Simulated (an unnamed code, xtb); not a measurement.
PBE against PBE0 for C3H9SiTe (SMILES C[Si](C)(C)[Te]), multiplicity 2. Each level is taken at its own relaxed geometries (xtb for GFN2-xTB; the unnamed code for the rest; where no basis is named, def2-TZVP with def2 ECPs; DFT functionals carry a dispersion term only where D3 is named).

The structure compared is the lowest at PBE0 among those that both levels reach and that pass the checks made (modes over 15 cm⁻¹, clear bonding, no singlet with degenerate open orbitals and, where defined, T1 under 0.022 for singlets or 0.03 for open shells and <S²> within 0.1 of the pure value). Its geometry at PBE0:

```xyz
14

C     -0.3013     1.7056    -0.4428
Si     0.1409     0.0818     0.3789
C      1.5044    -0.7724    -0.5793
C     -1.3678    -1.0252     0.5117
Te     0.8879     0.4958     2.7456
H     -0.6388     1.5303    -1.4695
H     -1.0998     2.2144     0.1010
H      0.5598     2.3767    -0.4816
H      2.4054    -0.1560    -0.6202
H      1.7695    -1.7254    -0.1173
H      1.1805    -0.9642    -1.6075
H     -1.7437    -1.2470    -0.4925
H     -1.1273    -1.9720     0.9994
H     -2.1698    -0.5424     1.0738
```
Charge 0, spin multiplicity 2.

| quantity | GFN2-xTB | PBE | PBE0 | PBE − PBE0 |
|---|---|---|---|---|
| mean C–H bond (Å) | 1.086 | 1.100 | 1.093 | +0.007 |
| mean C–Si bond (Å) | 1.905 | 1.887 | 1.874 | +0.013 |
| mean Si–Te bond (Å) | 2.497 | 2.530 | 2.516 | +0.014 |
| highest mode (cm⁻¹) | 3045 | 3065 | 3144 | -79 |
| harmonic zero-point energy (kcal/mol) | 69.87 | 67.73 | 69.71 | -1.98 |

From some starts the two end differently, for example:
- positions of C3 and Te5 exchanged: PBE gives lost Si–Te, C–H, C–H, C–H; formed C–Te, Te–H, Te–H, Te–H (bonds: 6 C–H, 3 C–Si, 1 C–Te, 3 H–Te) (Cs minimum); PBE0 gives unit of C3H7Si + H2Te held by a long Si···Te bond of 3.32 Å (C1 minimum, +106.2 kcal/mol above the structure compared).

The ab initio and DFT runs are unrestricted. Only some starts were tried; other isomers or loose complexes may lie lower. Modes are matched by rank, not by symmetry. 

PBE0 is itself an approximate functional, so these are differences between two approximations. Differences are taken before rounding.
Like structures have the same bonds, angles within 12° and torsions within 30°; open shells and d-metal species must also agree within 0.045 Å and 12 % in the top mode, and such a diatomic may not be both longer by over 0.015 Å and stiffer by over 3 % at one level, to screen out the grossest mismatches of electronic state.
Spin–orbit coupling is left out, which matters for heavy atoms.
GFN2-xTB: This xTB method has no spin polarisation; the multiplicity only sets the occupations.
Bonds are judged by distance (1.2 times the sum of covalent radii, 1.32 for bridging hydrogen, 1.5 where pieces are held stiffly; atoms across a flat four-ring of two O, N, S or halogen bridges, and doubly bridged s-block atoms, are not joined).
